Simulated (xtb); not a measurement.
xtb input (GFN2-xTB):

```bash
xtb mol.xyz --gfn 2 --ohess tight --chrg 0 --uhf 1
```
mol.xyz:
```
8

C     -2.01911433     0.04300921     0.20183064
O     -0.88390124    -0.61951301     0.49944919
Ge     0.63172040     0.10798618    -0.15120438
H     -2.06608803     1.11666547     0.07271114
H     -2.93103480    -0.52025250     0.61073542
H      0.67546381     1.56568114     0.19634775
H      1.77948291    -0.66471642     0.56388241
H      0.65129622    -0.17281443    -1.64795459
```

End of the output:

```
optimized geometry written to: xtbopt.xyz

           -------------------------------------------------
          | TOTAL ENERGY              -10.604385336117 Eh   |
          | TOTAL ENTHALPY            -10.550201328035 Eh   |
          | TOTAL FREE ENERGY         -10.585637800803 Eh   |
          | GRADIENT NORM               0.000300904704 Eh/α |
          | HOMO-LUMO GAP               4.028397656939 eV   |
           -------------------------------------------------

------------------------------------------------------------------------
------------------------------------------------------------------------
 total:
 SCF:
 ANC optimizer:
 analytical hessian:
```
